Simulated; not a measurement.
Geometry (Å), basis def2-TZVPD:
```xyz
3

Sb     0.28375     0.11655     0.10061
F     -0.91932     0.71699    -1.17295
F     -0.68862    -1.37746     0.60284
```

Output of a run of the program:

```
WARN dft: RAYON_NUM_THREADS=1 ignored (pool sized by the plan → 1); use --threads N
Functional definition: wB97X
integrals: 0.07 GiB planned
857 factors; their error is unknown
integrals: 0.10 GiB planned
214 factors; integrals over basis functions are off by at most 2.0e-5 eV
mean field: 0.80 GiB planned
mean field evaluation 1: about -11971.1706 eV, gradient 3.5e1 eV
mean field evaluation 2: about -11968.4522 eV, gradient 5.0e1 eV
mean field evaluation 4: about -11974.9112 eV, gradient 6.0e-1 eV
mean field evaluation 8: about -11975.0130 eV, gradient 2.3e-1 eV
mean field evaluation 16: about -11975.0131 eV, gradient 4.1e-5 eV
mean field -11975.01312774 eV, -440.0736154890 hartree, gradient 3.4e-5 eV, S^2 0.753263; 0 other end points of the search recorded, 0 dependent functions left out
reference -11975.01309331 eV, -440.0736142238 hartree; 21, 20 occupied and 115, 116 virtual orbitals, 857 factors
Total energy: -11975.01309331 eV, -440.0736142238 hartree
```

Q: Write an input that produces this run.

A: One answer among several that fit: 
Input:
```yaml
crystal:
  periodic: [false, false, false]
  atoms:
    - {symbol: Sb, position_ang: [0.28375404, 0.11655380, 0.10060683]}
    - {symbol: F, position_ang: [-0.91931721, 0.71699329, -1.17294688]}
    - {symbol: F, position_ang: [-0.68862232, -1.37746481, 0.60284152]}
basis:
  gaussian:
    orbitals: def2-TZVPD
hamiltonian:
  xc: {name: wB97X}
magnetization: {spin_polarized: true, initial_magnetization: 1}
```
